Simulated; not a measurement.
Question: These are the eigenvalues of the occupied orbitals of an atom or ion with whole-number occupations (eV). All-electron calculation, scalar-relativistic Kohn-Sham, LDA (Slater exchange, Perdew-Wang correlation), spin-polarised, spherical densities, finite nucleus; Fermi nuclear charge, rms radius of each element as measured or else 0.836 A^(1/3) + 0.57 fm. Program: a radial shooting solver on a logarithmic mesh with Libxc functionals.

orbital  eigenvalue
1s down   -142487.1
1s up     -142487.1
2s up     -27558.50
2s down   -27558.49
2p up     -22170.55
2p down   -22170.55
3s up     -7158.302
3s down   -7158.163
3p up     -5690.728
3p down   -5690.581
3d up     -4575.016
3d down   -4574.896
4s up     -1927.735
4s down   -1927.633
4p up     -1449.935
4p down   -1449.840
4d up     -1025.203
4d down   -1025.098
4f up     -595.2267
4f down   -595.0814
5s up     -464.5991
5s down   -464.1765
5p up     -310.9320
5p down   -310.4140
5d up     -165.6170
5d down   -165.0323
6p up      -53.5768
6p down    -53.2132
5f up      -34.2381
5f down    -33.6816

Which element is it, and in what charge state? The configuration may be excited. Open shells, if any, are filled with parallel spins first.

Answer: Z = 100, fermium, charge +3: Fm3+ in [Xe] 4f14 5d10 5f13 6p6. The list shows which subshells hold electrons but not how many an open one holds; the 1s level, -5236.3 hartree, gives Z - s = 102.3 by -(Z - s)^2/2, which with screening and relativity narrows Z to a few neighbours, and the depths of the outer levels then fix element, charge and occupations together.

Timing: the calculation behind this took 0.38 s of wall time on one thread (processor not recorded).
